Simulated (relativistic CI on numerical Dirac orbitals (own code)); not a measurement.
**Sensitivity of the levels of Rf LXXII to α and to the nuclear radius**

Calculated at this level of theory: Dirac-Coulomb-Breit CI, KLI orbitals optimised for each configuration, derivatives by finite differences, unscaled Slater integrals, QED left out (own radial code, finite nucleus).

Configurations in the expansion (outside the closed core [Ar] 3d10): 4s²4p³, 4s²4p²4d, 4s4p⁴, 4s²4p4d², 4p⁵, 4s²4p²4f, 4s4p³4d, 4s²4p4f². Levels of other configurations are missing.

With x = (α/α₀)² − 1 an excitation energy changes as ω = ω₀ + qx; K = 2q/ω₀ is the relative enhancement. Terms are leading LS components, so labels can repeat. The field-shift factor is F = δν/δ⟨r²⟩ for the transition from the lowest level.

Lowest level 4s²4p³ ²P°3/2.

```tsv
Level	ω₀ (cm⁻¹)	q (cm⁻¹)	F (GHz/fm²)
4s²4p²4d ²D3/2	2177546	173900	237
4s²4p²4d ²D5/2	3231728	1.191e+06	358
4s²4p³ ⁴S°3/2	4871050	7.789e+06	-8650
4s²4p³ ²D°5/2	4936165	7.745e+06	-8610
4s²4p³ ²P°1/2	5031003	7.783e+06	-8630
4s²4p²4f ²F°5/2	5549533	1.231e+06	503
4s²4p²4f ²F°7/2	5875883	1.491e+06	633
4s4p⁴ ⁴P5/2	6446754	8.245e+06	-48700
4s4p⁴ ²S1/2	6660003	8.24e+06	-47200
4s4p⁴ ²P3/2	6671798	8.202e+06	-44500
4s²4p²4d ⁴F5/2	7036465	7.952e+06	-8440
4s²4p²4d ⁴D1/2	7049859	7.962e+06	-8510
4s²4p²4d ⁴F3/2	7052567	7.965e+06	-9170
```

At this charge energies of transitions that change n are usually good to better than 1 %, and those within a shell (Δn = 0) to a few per cent.

Problem. Which transition from the lowest level has the largest |K|?

Solution. 4s²4p³ ⁴S°3/2 at 4871050 cm⁻¹, K = 3.2.
